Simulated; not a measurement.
The cluster PbS2. Total charge 0; singlet. Geometry PBE-D4/def2-TZVP, basis def2-TZVP.

```
atom    x (Å)    y (Å)    z (Å)
 Pb1   1.6483  -0.6310   1.3491
  S2  -0.1011   0.0388  -0.0826
  S3  -1.5472   0.5923  -1.2664
```

| run | HOMO (eV) | LUMO (eV) |
| --- | --- | --- |
| A | -5.79 | -2.78 |
| B | -7.77 | -1.22 |
| C | -5.02 | -3.25 |
| D | -5.19 | -3.24 |
| E | -5.23 | -3.46 |

In the def2 sets Pb takes a core potential; there is no spin–orbit coupling. LC-ωPBE has ω = 0.4 bohr⁻¹. Another isomer (singlet) lies 1.41 eV lower at PBE0-D4/def2-TZVP; other spin states weren't run for this one.

**Question.** The runs used LC-ωPBE, LDA (SPW92), PBE, PBE0, r2SCAN. Estimate which is which.

**Answer.** A PBE0 (25 % exact exchange); B LC-ωPBE (range-separated); C PBE (0 % exact exchange); D r2SCAN (0 % exact exchange); E LDA (SPW92) (0 % exact exchange). Exact exchange lowers occupied and raises empty levels; among semilocal functionals meta-GGAs tend to open the gap a little, and such runs are hard to tell apart. The gap grows from 1.77 eV (PBE) to 6.55 eV (LC-ωPBE). The restricted singlet is unstable towards broken spin symmetry in Hartree–Fock (as tested in another run); at PBE0-D4/def2-TZVP, LC-ωPBE/def2-TZVP, PBE-D4/def2-TZVP, r2SCAN-D4/def2-TZVP and others this wasn't settled.

Timing: 5 timed runs behind this (inputs of 3 atoms) took 0.6 to 2 s of wall time each (median 1.4 s), on 4 threads of AMD EPYC 7R43. For example: PBE-D4/def2-TZVP single point, 1 s; LC-wPBE/def2-TZVP single point, 1.4 s; PBE0-D4/def2-TZVP single point, 1.4 s; r2SCAN-D4/def2-TZVP single point, 2 s. Each time covers all that its run computed. The hosts were shared with other jobs. The program was a development build.
